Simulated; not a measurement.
Reactions of BGeH9Si2, SMILES `[BH2][GeH2][SiH2][SiH3]`.

Isolated molecules relaxed with PBE0-D4/def2-TZVP; ΔE leaves out vibrations. CCSD(T)/CBS is the MP2 limit (def2-TZVPP, def2-QZVPP) plus CCSD(T) − MP2 in def2-TZVPP, frozen cores. This one scheme is used for every species. DFT in def2-TZVPP. def2 core potentials past Kr. For Ge, Se, Sn outer-core shells are correlated without core-valence functions, which leaves a few kJ/mol of doubt a bond. Scalar relativity is left out up to krypton. One conformer a species, not always the lowest. Close contacts that the SMILES don't draw, and that count in the energies: O···B 1.67 Å in `BC(O)CC`.

```tsv
reaction	MP2/CBS(def2) (kJ/mol)	HF/CBS(def2) (kJ/mol)	ωB97M-V (kJ/mol)
`[BH2][GeH2][SiH2][SiH3]` + `[OH][GeH2][SiH3]` → `[SiH3][O][GeH2][SiH3]` + `[BH2][GeH2][SiH3]`	-101	-128	-98
`[BH2][GeH2][SiH2][SiH3]` + `COB[SiH3]` → `[BH2][GeH2][O]C` + `[SiH3]B[SiH2][SiH3]`	164	150	161
`[BH2][GeH2][SiH2][SiH3]` + `CB1CN1` → `CB1CN1[SiH3]` + `[BH2][GeH2][SiH3]`	-71	-90	-66
`[BH2][GeH2][SiH2][SiH3]` + `FC1O[SiH2]1` → `F[C@H]1O[Si@H]1[SiH3]` + `[BH2][GeH2][SiH3]`	5	0	2
`[BH2][GeH2][SiH2][SiH3]` + `O=C[SeH]` → `B[Se]C=O` + `[SiH3][SiH2][GeH3]`	-102	-96	-98
`[BH2][GeH2][SiH2][SiH3]` + `CCCO` → `BC(O)CC` + `[SiH3][SiH2][GeH3]`	-15	12	-22
`[BH2][GeH2][SiH2][SiH3]` + `[NH2][SnH]([OH])[F]` → `[NH2][SnH]([F])[O][SiH3]` + `[BH2][GeH2][SiH3]`	-99	-127	-96
`[BH2][GeH2][SiH2][SiH3]` + `C[SiH]1CO1` → `[SiH3]C[SiH]1CO1` + `[BH2][GeH2][SiH3]`	1	-3	1
`[BH2][GeH2][SiH2][SiH3]` + `[CH3][AlH2]` → `[BH2][AlH][CH3]` + `[SiH3][SiH2][GeH3]`	34	17	26
`[BH2][GeH2][SiH2][SiH3]` + `[SiH3][SiH2][SiH3]` → `[SiH3][SiH2][SiH2][GeH2][SiH2][SiH3]` + BH₃	-38	-16	-33
```

Problem. Give the CCSD(T)/CBS values in the same order. (Estimate.)

Solution. The program gave: -95, 161, -64, 3, -98, -10, -94, 5, 28, -33 kJ/mol.

Largest T1 diagnostic: 0.016, for `B[Se]C=O`.

Wall times of runs on species here (4 to 20 atoms): PBE0-D4/def2-TZVPP single point (25 runs), 0.45 to 5.5 s each on 2 to 4 threads, plus one NVIDIA H100 GPU for one of the runs; CCSD(T)/def2-QZVPP single point (2 runs), 4.6 s to 6.2 min each on 2 threads. They ran on various AMD EPYC, Arm Neoverse and Intel Xeon processors (where recorded). Some hosts and some GPUs were shared, so the times are rough. The program was a development build.
